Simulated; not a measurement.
Reactions of CH$_{4}$AlBrFN (`C[NH][Al]([F])[Br]`).

Program: an electronic-structure code. Geometries: PBE0-D4/def2-TZVP. ΔE: electronic, gas phase. CCSD(T)/CBS adds triple-zeta CCSD(T) − MP2 to the extrapolated MP2 energy (def2 sets, frozen cores). This one scheme is used for every species. def2 core potentials past Kr. For Br, K, Sn, Zr outer-core shells are correlated without core-valence functions, which leaves a few kJ/mol of doubt a bond. Scalar relativity is left out up to krypton. One conformer a species, not always the lowest.

(1) Order these by ΔE at CCSD(T)/CBS, lowest first. (An estimate is asked.)
A. `C[NH][Al]([F])[Br]` + `NC[SiH3]` → `[F][AlH][Br]` + `CNC(N)[SiH3]`
B. `C[NH][Al]([F])[Br]` + `[KH]` → `[CH3][K]` + `[NH2][Al]([F])[Br]`
C. `C[NH][Al]([F])[Br]` + `C[NH][Zr]([NH]C)([NH]C)[NH]C` → `C[NH][Zr]([NH]C)([NH]C)[N](C)C` + `[NH2][Al]([F])[Br]`
D. `C[NH][Al]([F])[Br]` + `C[Si]O` → `C[NH][Al]([OH])[F]` + `C[Si]Br`
E. `C[NH][Al]([F])[Br]` + H–F → `[F][Al]([F])[Br]` + CH₃NH₂
F. `C[NH][Al]([F])[Br]` + `[CH3][Sn]([F])([F])[Cl]` → `C[NH][Al]([F])[Cl]` + `[CH3][Sn]([F])([F])[Br]`

Largest T1 diagnostic: 0.017, for `[KH]`.

Results:

(1) E (-0.82 eV), B (-0.52 eV), C (-0.24 eV), F (-0.15 eV), D (+0.25 eV), A (+1.48 eV).

Wall-clock times of runs on species here: PBE0-D4/def2-TZVP vibrational analysis (13 runs), 1.2 s to 3 min each. They ran on 2 to 4 threads of various AMD EPYC and Arm Neoverse processors (where recorded). Some shared hosts; development build.
